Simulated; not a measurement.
Which method gave which barrier?

Saddle point of CH₅BClN, closed shell (CH₅BClN ([CH3][NH][BH][Cl]) → CH₄BN ([BH][N][CH3]) + HCl; bonds formed: Cl2–H5; bonds broken: B1–Cl2, N3–H5), PBE0-D4/def2-TZVP structure:

B1  (-1.043, -0.682, 0.616)
Cl2  (-2.539, 0.721, -0.857)
N3  (-0.057, -0.074, 0.070)
C4  (1.342, 0.153, -0.075)
H5  (-1.044, 0.557, -0.610)
H6  (-1.809, -1.336, 1.219)
H7  (1.579, 1.195, 0.151)
H8  (1.651, -0.045, -1.104)
H9  (1.921, -0.489, 0.591)
(Å)

Basis: def2-TZVPP, with def2-QZVPP for the basis limit; cores frozen in the correlated methods. B3LYP uses VWN-RPA correlation. Extrapolation: Hartree–Fock as exp(−7.88 √X), correlation as X^−2.97. Four methods, as single points on the PBE0-D4 structures, gave these electronic barriers from the start structure: 60.24, 64.93, 70.92, 77.41 kcal/mol.

Task: The methods were, in alphabetical order, B3LYP-D4, BHLYP-D4, BLYP-D4, HF. Which gave which? (Judge from chemistry; the calculation decides.)

Result: Computed: BLYP-D4 60.24; B3LYP-D4 64.93; BHLYP-D4 70.92; HF 77.41 kcal/mol. For comparison, CCSD(T) at an estimated basis limit (MP2 extrapolated from triple and quadruple zeta, plus CCSD(T) − MP2 in triple zeta) gives 68.31 kcal/mol.

The T1 diagnostic stays at or below 0.015.

Labels in which every atom is bracketed show which atoms are joined, not bond orders.

For scale, one of the runs: CCSD(T)/def2-TZVPP, 205 basis functions, launched by `dft run in.yaml --threads 4 --pin off --events-out ev --progress --plain --max-ram 9574MiB`. Time: 54 s of wall clock on 4 CPU threads of an Intel Xeon; the host was shared. Peak host memory: 2.7 GiB.
